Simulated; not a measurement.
Values are calculated unless marked as measured or tabulated.
Sc2+, configuration [Ne] 3p6 3d1 4d2 (not the ground configuration).

Level of theory: Dirac Kohn-Sham, PBE, spin-unpolarised, spherical densities, finite nucleus; open shells fill j = l - 1/2 first; Fermi nuclear charge, rms radius 3.5459 fm (a radial shooting solver on a logarithmic mesh with Libxc functionals).

Energy parts (hartree):
total: -758.05347
kinetic: 764.72765
electron-nucleus: -1777.46673
Hartree: 292.16135
exchange-correlation: -37.47574

Orbitals (lengths in bohr, moments of r in powers of bohr; r(max) is where P^2 peaks):
| orbital | occ. | eigenvalue (hartree) | <r> | r(max) |
|---|---|---|---|---|
| 1s1/2 | 2 | -163.2506 | 0.07303 | 0.04779 |
| 2s1/2 | 2 | -18.99817 | 0.3429 | 0.2834 |
| 2p1/2 | 2 | -15.95903 | 0.3053 | 0.2306 |
| 2p3/2 | 4 | -15.78770 | 0.3079 | 0.2327 |
| 3p1/2 | 2 | -2.55136 | 1.085 | 0.9348 |
| 3p3/2 | 4 | -2.52971 | 1.091 | 0.9403 |
| 3d3/2 | 1 | -1.31316 | 1.227 | 0.9466 |
| 3d5/2 | 0 | -1.31105 | 1.229 | 0.9479 |
| 4d3/2 | 2 | -0.40863 | 3.901 | 3.580 |
| 4d5/2 | 0 | -0.40834 | 3.903 | 3.583 |

The highest occupied level is 4d3/2 at -11.119 eV. The configuration is held as typed, so some empty levels lie below it. Summed over all electrons, <r^2> = 45.64 bohr^2, which gives a Langevin (diamagnetic) susceptibility term of -36.1 x 10^-6 cm^3/mol.

Timing: the run behind this took 0.07 s of wall time on one thread (processor not recorded).
